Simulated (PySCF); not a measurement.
Compound: C5H5BrN2.
Geometry (GFN2-xTB, Å), atoms numbered from 1 in this order:
```xyz
13
C5H5BrN2 angstrom
C      1.941   -0.379   -0.001
C      0.461   -0.236    0.007
N     -0.273   -1.338    0.084
C     -1.586   -1.216    0.093
N     -2.268   -0.088    0.033
C     -1.565    1.029   -0.045
C     -0.179    1.007   -0.063
Br     0.813    2.621   -0.176
H      2.355    0.047   -0.915
H      2.204   -1.431    0.064
H      2.375    0.160    0.840
H     -2.159   -2.131    0.156
H     -2.123    1.955   -0.095
```

The closed-shell SCF was solved with PySCF and density fitting under several settings on one GFN2-xTB geometry (grid level 2 and gas phase unless stated).

| settings | basis functions | SCF cycles | E (Eh) | HOMO (eV) | LUMO (eV) | dipole (D) |
| --- | --- | --- | --- | --- | --- | --- |
| PBE0/pcSseg-1 | 185 | 12 | -2876.2352 | -7.55 | -1.37 | 1.35 |
| PBE0/def2-SVPD | 221 | 12 | -2876.0364 | -7.57 | -1.44 | 1.30 |
| B97-2/STO-3G | 58 | 12 | -2845.9855 | -4.59 | 1.18 | 1.40 |

Problem. Estimate the rows for these settings: (1) X3LYP/aug-cc-pVDZ; (2) B97-D/pcSseg-1, IEF-PCM water, level shift 0.1 Eh.

Solution. 
```json
{"settings": "X3LYP/aug-cc-pVDZ", "basis functions": "242", "SCF cycles": "12", "E (Eh)": "-2876.9887", "HOMO (eV)": "-7.35", "LUMO (eV)": "-1.50", "dipole (D)": "1.31"}
{"settings": "B97-D/pcSseg-1, IEF-PCM water, level shift 0.1 Eh", "basis functions": "185", "SCF cycles": "11", "E (Eh)": "-2877.9958", "HOMO (eV)": "-6.11", "LUMO (eV)": "-2.15", "dipole (D)": "1.88"}
```

Problem. Over all rows, what range does the HOMO–LUMO gap span?

Solution. From 3.96 eV (B97-D/pcSseg-1, IEF-PCM water, level shift 0.1 Eh) to 6.18 eV (PBE0/pcSseg-1). The functional of the narrowest has no exact exchange, that of the widest 25 % exact exchange.

Problem. And the dipole moment?

Solution. From 1.30 D (PBE0/def2-SVPD) to 1.88 D (B97-D/pcSseg-1, IEF-PCM water, level shift 0.1 Eh); the largest is 1.45 times the smallest, and the median is 1.35 D.

Problem. Compare two rows with the functional PBE0: PBE0/pcSseg-1 and PBE0/def2-SVPD. Which energy is lower, and by how much?

Solution. PBE0/pcSseg-1 (185 functions) lies 0.1988 Eh or 125 kcal/mol below PBE0/def2-SVPD (221 functions). The smaller set gives the lower energy; the two sets aren't nested, so the variational bound doesn't order them by size.

Whole jobs, the steps after the SCF included, on Intel Xeon Platinum 8488C, one thread, no GPU, shared host:

```
                                         settings                                                                                    work after the SCF  wall time  peak memory
                                    PBE0/pcSseg-1    shieldings, ring-centre shieldings, charges and field gradients, density and orbital grids written       40 s     0.74 GiB
                                   PBE0/def2-SVPD  6 singlets by full TDDFT, 2 Tamm–Dancoff triplets, polarisability, density and orbital grids written       56 s     0.94 GiB
                                     B97-2/STO-3G                          spin–spin couplings from 12 perturbed nuclei, spin–dipole term for 2 of them       12 s     0.78 GiB
                                X3LYP/aug-cc-pVDZ                                       shieldings, ring-centre shieldings, charges and field gradients       56 s      1.0 GiB
B97-D/pcSseg-1, IEF-PCM water, level shift 0.1 Eh                                       shieldings, ring-centre shieldings, charges and field gradients       36 s     0.88 GiB
```

B97-D ran without the empirical dispersion term, which would shift the total energy alone. Cycle counts include a coarse-grid stage where the run had one. The species at its GFN2-xTB geometry.
